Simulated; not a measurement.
Values are calculated unless marked as measured or tabulated.
Charge is removed step by step from the 5p down level of Og, starting from [Kr] 4d10 4f14 5s2 5p(up 3, down 3) 5d10 5f14 6s2 6p6 6d10 7s2 7p6. Code: a radial shooting solver on a logarithmic mesh with Libxc functionals. Model: scalar-relativistic Kohn-Sham, PBEsol, spin-polarised, spherical densities, point nucleus.

| removed (e) | E - E(0) (eV) | eigenvalue (eV) | E minus straight line (eV) |
|---|---|---|---|
| 0 | 0.000 | -654.41 | 0.000 |
| 0.1 | 65.402 | -656.93 | -1.160 |
| 0.2 | 131.06 | -659.48 | -2.067 |
| 0.3 | 196.97 | -662.04 | -2.719 |
| 0.4 | 263.13 | -664.62 | -3.115 |
| 0.5 | 329.56 | -667.21 | -3.252 |
| 0.6 | 396.24 | -669.83 | -3.128 |
| 0.7 | 463.19 | -672.46 | -2.743 |
| 0.8 | 530.40 | -675.11 | -2.094 |
| 0.9 | 597.88 | -677.77 | -1.181 |
| 1 | 665.62 | -680.45 | 0.000 |

Removing the whole electron costs 665.62 eV by Delta-SCF, against 654.41 eV from minus the eigenvalue at the starting occupation. Slater's transition state (half an electron removed) gives 667.21 eV. Integrating minus the eigenvalue over the occupation (Janak's theorem) gives 667.29 eV. In this scalar-relativistic scheme the density is built from large components alone, so the theorem holds only approximately. The mean slope of the eigenvalue, de/dn, is 26.0 eV per electron.

Time and hardware: 11 timed runs behind this took 0.4 to 0.49 s of wall time each (median 0.42 s), on one thread (processor not recorded).
